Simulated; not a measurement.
Isoelectronic series with 14 electrons, each ion in its NIST ground configuration. All-electron calculation, scalar-relativistic Kohn-Sham, r2SCAN, spin-polarised, spherical densities, finite nucleus; open shells are filled with parallel spins first (spin-orbit coupling, left out, can overturn this in heavy ions); meta-GGA in the generalised Kohn-Sham scheme; Fermi nuclear charge, rms radius of each element as measured or else 0.836 A^(1/3) + 0.57 fm. Program: a radial shooting solver on a logarithmic mesh with Libxc functionals. Total energies (hartree) and mean radii <r> (bohr):

ion    configuration  E (hartree)   3p up  3s down   3s up
W60+    [Ne] 3s2 3p2  -12050.0611  0.1815   0.1851  0.1849
Au65+   [Ne] 3s2 3p2  -13952.0350  0.1677   0.1700  0.1698
Po70+   [Ne] 3s2 3p2  -16033.7115  0.1556   0.1567  0.1565
Ac75+   [Ne] 3s2 3p2  -18309.7682  0.1450   0.1448  0.1447
Pu80+   [Ne] 3s2 3p2  -20797.3559  0.1355   0.1340  0.1339
Es85+   [Ne] 3s2 3p2  -23520.5738  0.1270   0.1242  0.1241
Rf90+   [Ne] 3s2 3p2  -26504.6087  0.1194   0.1152  0.1151
Mt95+   [Ne] 3s2 3p2  -29785.7027  0.1124   0.1068  0.1068

Run times: 8 timed runs behind this took 0.07 to 0.08 s of wall time each (median 0.08 s), on one thread (processor not recorded).
